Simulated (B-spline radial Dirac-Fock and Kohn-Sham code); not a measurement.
**Compton profile of Ds⁸⁰⁺**

System: Ds⁸⁰⁺, configuration [Ar] 3d10 4s2 (predicted ground configuration).

Input file task.json (cfg lists n, l and occupation; rrms is the nuclear radius in fm):

```json
{"items": [{
  "Z": 110,
  "q": 80,
  "cfg": [[1, 0, 2], [2, 0, 2], [2, 1, 6], [3, 0, 2], [3, 1, 6], [3, 2, 10], [4, 0, 2]],
  "A": 282,
  "rrms": 6.0522,
  "do": ["scatter"],
  "s": [0.0, 0.05, 0.1, 0.15, 0.2, 0.25, 0.3, 0.35, 0.4, 0.45, 0.5, 0.6, 0.7, 0.8, 0.9, 1.0, 1.1, 1.2, 1.4, 1.6, 1.8, 2.0, 2.5, 3.0, 3.5, 4.0, 5.0, 6.0],
  "pz": [0, 0.1, 0.14, 0.21, 0.29, 0.42, 0.61, 0.87, 1.2, 1.8, 2.6, 3.7, 5.3, 7.5, 11.0, 15.0, 22.0, 32.0, 46.0, 65.0, 94.0],
  "hv_scatter": [1000, 2000, 5000, 10000, 17479.3, 20000, 30000, 200000]
}]}
```

Command: `python xray_run.py task.json out`

Level of theory: the impulse approximation on relativistic Hartree-Fock (Dirac-Fock) wave functions, averaged over the configuration; a B-spline atomic structure program. pz is in atomic units of momentum; subshell profiles are per electron, for a selection of subshells; open shells are spread over both j values by their weights.

| pz | J total | J 2p1/2 | J 2p3/2 | J 3p1/2 | J 4s1/2 |
| --- | --- | --- | --- | --- | --- |
| 3.7 | 0.6434 | 0.00920 | 0.0123 | 0.0246 | 0.0473 |
| 5.3 | 0.5985 | 0.00919 | 0.0123 | 0.0244 | 0.0312 |
| 7.5 | 0.5430 | 0.00918 | 0.0123 | 0.0236 | 0.0160 |
| 11 | 0.4737 | 0.00913 | 0.0121 | 0.0209 | 0.0101 |
| 15 | 0.3906 | 0.00900 | 0.0117 | 0.0158 | 0.00902 |
| 22 | 0.2440 | 0.00848 | 0.0104 | 0.00690 | 0.00256 |
| 32 | 0.1249 | 0.00712 | 0.00754 | 0.00152 | 0.00113 |
| 46 | 0.05524 | 0.00480 | 0.00388 | 0.000869 | 0.000533 |
| 65 | 0.02257 | 0.00243 | 0.00134 | 0.000668 | 7.26e-05 |
| 94 | 0.008801 | 0.000835 | 0.000274 | 0.000262 | 3.32e-05 |

**Question.** What is the peak value J(0), and which subshell contributes most to it?

**Answer.** J(0) = 0.7041. The 4s1/2 subshell gives the largest part, 20 %.

Mean momentum ⟨p⟩ by subshell (a.u.): 1s1/2 167, 2s1/2 59.1, 2p1/2 75.3, 2p3/2 51.4, 3s1/2 28.4, 3p1/2 33.6, 3p3/2 26.7, 3d3/2 31.8, 3d5/2 30.1, 4s1/2 17.5.

Values without a named source are computed, but for edge energies of neutral atoms, which are taken from tables.
